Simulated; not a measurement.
Species: Si2+. Configuration: [He] 2s2 2p(1/2: 1, 3/2: 4) 3s2 3p(1/2: 1, 3/2: 0) (not the ground configuration). Method: Dirac Kohn-Sham, relativistic LDA (MacDonald-Vosko exchange, VWN5 correlation), spin-unpolarised, spherical densities, finite nucleus; Fermi nuclear charge, rms radius 3.1224 fm; computed with a radial shooting solver on a logarithmic mesh with Libxc functionals.

Normalised radial functions P(r) = r R(r) (large component), r in bohr:

| r | 1s1/2 | 2p1/2 | 3p1/2 |
|---|---|---|---|
| 0.009362 | 0.8391 | 0.0080 | 0.0026 |
| 0.01331 | 1.1271 | 0.0154 | 0.0050 |
| 0.01908 | 1.4880 | 0.0300 | 0.0098 |
| 0.02735 | 1.8977 | 0.0577 | 0.0187 |
| 0.0392 | 2.3042 | 0.1085 | 0.0352 |
| 0.05618 | 2.6092 | 0.1979 | 0.0641 |
| 0.08053 | 2.6763 | 0.3454 | 0.1115 |
| 0.1154 | 2.3873 | 0.5665 | 0.1815 |
| 0.1641 | 1.7656 | 0.8475 | 0.2672 |
| 0.2352 | 0.9874 | 1.1445 | 0.3469 |
| 0.3372 | 0.3752 | 1.3314 | 0.3636 |
| 0.4833 | 0.0828 | 1.2745 | 0.2467 |
| 0.6927 | 0.0085 | 0.9477 | -0.0380 |
| 0.9929 | 0.0003 | 0.5052 | -0.4208 |
| 1.423 | 0.0000 | 0.1725 | -0.7144 |
| 2.024 | 0.0000 | 0.0333 | -0.7250 |
| 2.9 | 0.0000 | 0.0026 | -0.4567 |
| 4.157 | 0.0000 | 0.0001 | -0.1595 |
| 5.959 | 0.0000 | 0.0000 | -0.0255 |

1s1/2: eigenvalue -1828.4 eV, 0 radial nodes, <r> = 0.112 bohr, 90 % of the charge inside 0.200 bohr. 2p1/2: eigenvalue -138.44 eV, 0 radial nodes, <r> = 0.513 bohr, 90 % of the charge inside 0.856 bohr. 3p1/2: eigenvalue -24.033 eV, 1 radial node at r = 0.666 bohr, <r> = 2.01 bohr, 90 % of the charge inside 3.05 bohr.

Time and hardware: the run behind this took 0.05 s on one thread (processor not recorded).
